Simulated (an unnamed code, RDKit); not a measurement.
Species: C$_{5}$H$_{12}$O, charge 0, multiplicity 1. SMILES: CCC[C@H](C)O

Atoms: C1, C2, C3, C4, C5, O6, H7, H8, H9, H10, H11, H12, H13, H14, H15, H16, H17, H18. Bonds: C1-C2, C1-H7, C1-H8, C1-H9, C2-C3, C2-H10, C2-H11, C3-C4, C3-H12, C3-H13, C4-C5, C4-O6, C4-H14, C5-H15, C5-H16, C5-H17, O6-H18.

Optimised bond lengths (Å) and angles (degrees) at several levels: MMFF94 with RDKit; HF/def2-TZVP with the unnamed code; SVWN5/def2-TZVP with the unnamed code; r2SCAN/def2-TZVP with the unnamed code; B3LYP-D3(BJ)/def2-TZVP with the unnamed code; PBE0/def2-TZVP with the unnamed code; wB97X-V/def2-TZVP with the unnamed code.

| coordinate | MMFF94 | HF/def2-TZVP | SVWN5/def2-TZVP | r2SCAN/def2-TZVP | B3LYP-D3(BJ)/def2-TZVP | PBE0/def2-TZVP | wB97X-V/def2-TZVP |
|---|---|---|---|---|---|---|---|
| C1-C2 | 1.521 | 1.525 | 1.507 | 1.523 | 1.526 | 1.519 | 1.526 |
| C1-H7 | 1.095 | 1.086 | 1.103 | 1.094 | 1.093 | 1.094 | 1.095 |
| C1-H8 | 1.094 | 1.085 | 1.101 | 1.093 | 1.092 | 1.092 | 1.094 |
| C2-H10 | 1.096 | 1.083 | 1.104 | 1.093 | 1.091 | 1.093 | 1.094 |
| C2-H11 | 1.096 | 1.088 | 1.107 | 1.097 | 1.095 | 1.097 | 1.098 |
| C3-C4 | 1.531 | 1.521 | 1.503 | 1.518 | 1.521 | 1.516 | 1.521 |
| C4-C5 | 1.523 | 1.522 | 1.504 | 1.520 | 1.522 | 1.517 | 1.523 |
| C4-O6 | 1.425 | 1.409 | 1.415 | 1.433 | 1.433 | 1.421 | 1.429 |
| C2-C1-H7 | 111.0 | 111.1 | 111.0 | 111.0 | 111.0 | 111.1 | 110.9 |
| C2-C1-H8 | 110.3 | 111.1 | 112.1 | 111.5 | 111.4 | 111.5 | 111.5 |
